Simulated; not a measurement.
The gradient vanishes at this geometry of PH4 (point group D4h).

```xyz
5

P      0.0000     0.0000     0.0000
H      1.4506     0.0000     0.0000
H      0.0000     1.4506     0.0000
H     -1.4506     0.0000     0.0000
H      0.0000    -1.4506     0.0000
```
Charge 0, spin multiplicity 2.

Task: A frequency calculation with frozen-core CCSD(T)/def2-TZVP, unrestricted follows. What does it show?

Result: First-order saddle, 2001i cm⁻¹. Modes (cm⁻¹): 2001i, 453, 1349, 1349, 1649, 2028, 2131, 2131, 2229. The lowest imaginary mode moves mainly H2, H3, H4, H5. Stepping along it and relaxing lowers the energy by 0.92 eV: the bonds are kept, in a shape that is four-coordinate with largest angles of 145° and 145° (that point against this one: sorted bond angles differing by up to 35°), and the point group is then D2d (first-order saddle, 1141i cm⁻¹). Further pushes lead 0.60 eV lower still, to a minimum (same bonds, four-coordinate with largest angles of 171° and 100°; C2v). At the final point <S²> of the reference = 0.78.
